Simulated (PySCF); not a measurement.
VOCl3, SMILES [O]=[V]([Cl])([Cl])[Cl], multiplicity 1. Atoms are numbered in the order given.

```xyz
5

V      0.0000     0.0000    -0.2605
O      0.0000     0.0000    -1.8189
Cl     1.7683     1.0210     0.4028
Cl    -1.7683     1.0210     0.4028
Cl     0.0000    -2.0419     0.4028
```

Geometry: PBE-D3(BJ)/def2-SVP. The spin state was assumed, not searched.

These are PBE/def2-TZVP (PySCF) values and carry that method's errors.

ESP charges are fitted to the potential on shells at 1.4 to 2.0 van der Waals radii. Atomic charges (e):

```csv
atom,ESP fit,IAO,meta-Löwdin
V1,0.17,1.12,1.04
O2,-0.12,-0.31,-0.28
Cl3,-0.02,-0.27,-0.25
Cl4,-0.02,-0.27,-0.25
Cl5,-0.02,-0.27,-0.25
```
